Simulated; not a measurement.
A barrier at the coupled-cluster level

Start structure (SiNH$_{7}$Se, singlet), relaxed at PBE0-D4/def2-TZVP:

```xyz
10
angstrom
Si -0.3425 -0.0930 0.5763
H 1.0057 -0.6101 0.2269
H -1.2878 -0.5325 -0.4933
H -0.3561 1.3905 0.6202
N -0.7094 -0.6556 2.1642
H 0.9990 -0.2071 -3.0694
Se 0.7067 1.1969 -2.7618
H -1.5010 -0.2716 2.6553
H -0.5977 -1.6322 2.3851
H 2.0830 1.4147 -2.3035
```

The step: SiNH₅ ([NH2][SiH3]) + H₂Se → SiNH₅Se ([NH2][SiH2][SeH]) + H₂; bonds formed: Si1–Se7, H2–H6; bonds broken: Si1–H2, H6–Se7. Basis: def2-TZVPP and def2-QZVPP; cores frozen in the correlated methods. Filled d shells of the heavier atoms are correlated. The def2 sets are not built for correlating such inner shells, so the correlated values are less sure here. Extrapolation: Hartree–Fock as exp(−7.88 √X), correlation as X^−2.97. Energies below are by CCSD(T) at an estimated basis limit (MP2 extrapolated from triple and quadruple zeta, plus CCSD(T) − MP2 in triple zeta).

(1) What are the electronic barrier and the energy of the step, from the start structure to the end structure? (Judge from chemistry; the value comes from the calculation.)

T1 diagnostic: at most 0.012.

Results:

(1) The calculation gives: Barrier 1.793 eV; step energy -0.534 eV (downhill); reverse barrier, their difference, 2.327 eV. Barrier and step energy count from the start structure, the reverse barrier from the end structure.

The saddle point: One imaginary mode of 987i cm⁻¹.
```
   pair  start (Å)  saddle (Å)  end (Å)
Si1–Se7       3.73        2.71     2.29
  H2–H6       3.32        1.01     0.75
 Si1–H2       1.49        1.69     4.05
 H6–Se7       1.47        1.77     3.36
```

Zero-point energy (harmonic, PBE0-D4): ZPE is 1.768 eV at the start and 1.764 eV at the saddle, so the barrier goes from 1.793 to 1.789 eV.

Labels in which every atom is bracketed show which atoms are joined, not bond orders.

For scale, one of the runs: CCSD(T)/def2-TZVPP, 219 basis functions (an equivalent command: `dft run in.yaml --threads 4`). Time: 73 s of wall clock on 4 CPU threads; the host was shared. Peak host memory: 3.2 GiB.
